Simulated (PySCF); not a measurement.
Members of one family of related compounds. Method used: PySCF, TDDFT wB97X-D/def2-SVPD, vertical, gas phase, core orbitals frozen in the response. Geometries: GFN2-xTB; one conformer of each isolated species. Triplets are in the Tamm–Dancoff approximation. Ions are computed without counter-ions or solvent.

Question: Rank by computed lowest singlet excitation energy, lowest first.
A. `C=C[C@H]1[P@@](CO)(C1)=O`
B. `C=C[C@@H]1C[P@H+]1CO`
C. `C=C[C@@H]1C[P@@]1(=N)CO`
D. `C=C[C@@H]1C[P@]1(=S)CO`

Answer: D (4.97 eV), C (5.41 eV), B (5.57 eV), A (6.13 eV).

```tsv
SMILES	S1 (eV)	first f ≥ 0.01 (nm)	T1 (eV)	f (S1)	α (au)	S1 mainly
C=C[C@@H]1C[P@]1(=S)CO	4.97	249	3.98	0.102	115.4	H→L (75%)
C=C[C@@H]1C[P@@]1(=N)CO	5.41	229	4.21	0.018	99.1	H→L+1 (74%)
C=C[C@@H]1C[P@H+]1CO	5.57	223	3.97	0.178	80.7	H→L (96%)
C=C[C@@H]1C[P@]1(=O)CO	6.13	202	4.43	0.103	88.1	H→L (88%)
```

H and L stand for HOMO and LUMO.

- `C=C[C@@H]1C[P@]1(=S)CO`: Löwdin shares by element: HOMO sulfur 55%, carbon 16% or more, phosphorus 14%; LUMO carbon 44% or more, sulfur 15%, phosphorus 14% (atoms not listed hold the other 27%).
- `C=C[C@@H]1C[P@@]1(=N)CO`: Löwdin shares by element: HOMO nitrogen 38%, carbon 23% or more, phosphorus 16% (atoms not listed hold the other 24%); LUMO carbon 66% or more, phosphorus 8% (atoms not listed hold the other 26%).
- `C=C[C@@H]1C[P@H+]1CO`: Löwdin shares by element: HOMO carbon 75% or more, phosphorus 7% (atoms not listed hold the other 17%); LUMO carbon 39% or more, phosphorus 30% (atoms not listed hold the other 32%).
- `C=C[C@@H]1C[P@]1(=O)CO`: Löwdin shares by element: HOMO carbon 29% or more, oxygen 28% or more, phosphorus 16% (atoms not listed hold the other 27%); LUMO carbon 69% or more, hydrogen 6% or more (atoms not listed hold the other 25%).

Timing: 4 timed runs behind this (TDDFT wB97X-D/def2-SVPD; inputs of 17 to 18 atoms) needed 59 s to 2.5 min of wall time each, on one thread of Arm Neoverse V2 (where recorded). Some hosts were shared with other jobs.
